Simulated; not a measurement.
Reactions of `C[SiH](N)O`.

Isolated molecules relaxed with PBE0-D4/def2-TZVP; ΔE leaves out vibrations. CCSD(T)/CBS adds triple-zeta CCSD(T) − MP2 to the extrapolated MP2 energy (def2 sets, frozen cores). This one scheme is used for every species, atoms too. No spin–orbit coupling; open shells (•) take unrestricted orbitals. Spin–orbit coupling would lower the free atoms: a little for F. def2 core potentials past Kr. For W outer-core shells are correlated without core-valence functions, so the limit isn't a true one: a few kJ/mol of doubt a bond, and 10 to 20 or more in all where bonds break to atoms. One conformer a species, not always the lowest.

```
                                                                                        reaction  MP2/CBS(def2) (eV)  CCSD/CBS(def2) (eV)  CCSD(T)/CBS(def2) (eV)
                                                        `C[SiH](N)O` + HCl → `C[SiH](O)Cl` + NH₃               -0.55                -0.50                   -0.51
                                    `C[SiH](N)O` + `N[SiH](O)F` → `C[Si@H](O)N[Si@@H](O)F` + NH₃               -0.18                -0.17                   -0.19
                `C[SiH](N)O` + `N[Si@H](Cl)[Si@@H](N)O` → `N[Si@H](O)[Si@H](N)O` + `C[SiH](N)Cl`                0.10                 0.10                    0.10
                                             `C[SiH](N)O` + `O[SiH3]` → `C[SiH](O)O[SiH3]` + NH₃               -0.72                -0.74                   -0.73
                                              `C[SiH](N)O` + `[SiH3]`• → `C[SiH]([NH])O`• + SiH₄                1.20                 0.93                    0.97
                                                         `C[SiH](N)O` + H₂S → `C[SiH](N)S` + H₂O                0.37                 0.44                    0.41
                           `C[SiH](N)O` + `O[SiH2][AlH][Cl]` → `C[SiH](N)[AlH][Cl]` + `O[SiH2]O`               -0.03                -0.01                   -0.01
                                                `C[SiH](N)O` + `OBCCl` → `C[Si](N)(O)Cl` + `CBO`               -1.94                -1.88                   -1.87
                                                      `C[SiH](N)O` + F• → `C[SiH]([NH])O`• + H–F               -1.05                -0.96                   -0.99
`C[SiH](N)O` + `C[O][W]([OH])([OH])([OH])=[S]` → `CO[SiH](C)N` + `[OH][W]([OH])([OH])([OH])=[S]`                0.26                 0.21                    0.24
```

Largest T1 diagnostic: 0.022, for `[OH][W]([OH])([OH])([OH])=[S]`.

Wall-clock times of runs on species here (2 to 15 atoms): PBE0-D4/def2-TZVP relaxation (27 runs), 0.6 s to 2.8 min each on 2 to 4 threads, plus one NVIDIA H100 GPU for 8 of the runs; PBE0-D4/def2-TZVP vibrational analysis (20 runs), 0.8 s to 2.9 min each on 2 to 4 threads, plus one NVIDIA H100 GPU for 3 of the runs. They ran on various AMD EPYC and Arm Neoverse processors (where recorded). Some hosts and some GPUs were shared, so the times are rough. The program was a development build.
